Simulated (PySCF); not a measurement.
## Ra: excitation energy

Ra [Rn] 7s2 (1S) → Ra [Rn] 7s1 7p1, s spin flipped, as a difference of total energies. Calculation: PySCF 2.14, in aug-cc-pwCVTZ-X2C; scalar relativity by spin-free X2C-1e. Correlated levels: valence and next inner shell: [Xe] 4f14 5d10 frozen. The calculations carry no spin-orbit coupling.

```tsv
method	excitation energy (eV)
UHF	1.822
MP2 (valence and next inner shell)	2.257
SCS-MP2 (valence and next inner shell)	2.237
```

Problem. How much does correlation contribute at MP2 (valence and next inner shell)?

Solution. 2.257 − (1.822) = 0.435 eV, measured against UHF.

The upper determinant mixes two multiplicities, so it lies between the two terms.

The coupled-cluster amplitudes are large for the upper state (T1 above 0.03 or a double amplitude above 0.15), so a single reference is strained.
